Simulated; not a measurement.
Reactions of CH9NSi3, SMILES `N[SiH]1C[SiH2][SiH2]1`.

Isolated molecules relaxed with PBE0-D4/def2-TZVP; ΔE leaves out vibrations. CCSD(T)/CBS adds triple-zeta CCSD(T) − MP2 to the extrapolated MP2 energy (def2 sets, frozen cores). This one scheme is used for every species, atoms too. No spin–orbit coupling; open shells (•) take unrestricted orbitals. Spin–orbit coupling would lower the free atoms: a little for C, Si. One conformer a species, not always the lowest.

**Question.** Order these by ΔE at CCSD(T)/CBS, lowest first. (Best estimate.)
A. `N[SiH]1C[SiH2][SiH2]1` → `N[Si@@H]1[SiH2][C@H]1[SiH3]`
B. `N[SiH]1C[SiH2][SiH2]1` + H–F → `F[SiH]1C[SiH2][SiH2]1` + NH₃
C. `N[SiH]1C[SiH2][SiH2]1` + BH₃ → `B[SiH]1C[SiH2][SiH2]1` + NH₃
D. `N[SiH]1C[SiH2][SiH2]1` → C• + 9 H• + N• + 3 Si•

**Answer.** B (-78.5 kJ/mol), C (+29.1 kJ/mol), A (+79.9 kJ/mol), D (+4664.1 kJ/mol).

Largest T1 diagnostic: 0.014, for `B[SiH]1C[SiH2][SiH2]1`.

Wall times of runs on species here: PBE0-D4/def2-TZVP relaxation (7 runs), 0.76 to 38 s each. They ran on 2 to 4 threads of various AMD EPYC, Arm Neoverse and Intel Xeon processors (where recorded). Some shared hosts; development build.
